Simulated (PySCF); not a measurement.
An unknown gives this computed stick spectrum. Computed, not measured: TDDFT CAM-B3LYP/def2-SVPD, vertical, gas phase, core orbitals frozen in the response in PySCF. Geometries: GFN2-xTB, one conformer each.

```tsv
state	E (eV)	f	main configurations (H = HOMO, L = LUMO)
S1	5.95	0.271	H→L (94%)
S2	6.61	0.016	H-2→L (46%), H-1→L (29%), H-4→L (10%)
S3	7.07	0.043	H-1→L (52%), H-2→L (12%), H→L+3 (9%)
S4	7.13	0.0075	H→L+1 (41%), H→L+3 (17%), H→L+7 (9%)
S5	7.16	0.012	H→L+1 (49%), H→L+3 (25%)
S6	7.70	0.010	H-5→L (72%)
S7	7.92	0.012	H→L+5 (34%), H→L+4 (28%), H→L+2 (18%)
S8	7.98	0.021	H-3→L (35%), H-6→L (26%), H-2→L (12%)
```

**Question.** Which candidate is it? All have the formula C5H9NSi.
A. `C=C(C#N)[C@H](C)[SiH3]`
B. `C=CC(=C)/C=N/[SiH3]`
C. `[H]/N=C\[C@H]1C=CC[SiH2]1`

**Answer.** A. Its S1, at 5.95 eV, is the highest among the candidates; the nearest of the others has S1 at 5.33 eV. S1 is HOMO→LUMO (94%). Löwdin shares by element: HOMO carbon 62% or more, nitrogen 10% (atoms not listed hold the other 29%); LUMO carbon 64% or more, nitrogen 14% (atoms not listed hold the other 21%). At the same level the other candidates give, for their lowest levels:
- `C=CC(=C)/C=N/[SiH3]`: 3.72 eV (f 0.000); 5.11 eV (f 0.274); 5.71 eV (f 0.003); 6.20 eV (f 0.156); 6.32 eV (f 0.105); T1 2.99 eV; HOMO -8.15, LUMO -0.60 eV
- `[H]/N=C\[C@H]1C=CC[SiH2]1`: 5.33 eV (f 0.002); 6.84 eV (f 0.029); 6.93 eV (f 0.006); 7.06 eV (f 0.065); 7.17 eV (f 0.011); T1 4.50 eV; HOMO -8.63, LUMO 1.02 eV

Conformer computed: `[CH2:1]=[C:2]([C:3]#[N:4])[C@H:5]([CH3:6])[SiH3:7]`: C1–C2–C5–C6 -134°.
Triplets come from the Tamm–Dancoff approximation.

Timing: 3 timed runs behind this (TDDFT CAM-B3LYP/def2-SVPD; inputs of 16 atoms) took 48 to 58 s of wall time each, on one thread of Arm Neoverse V1 or Arm Neoverse V2 (where recorded). Some hosts were shared with other jobs, which can slow a run.
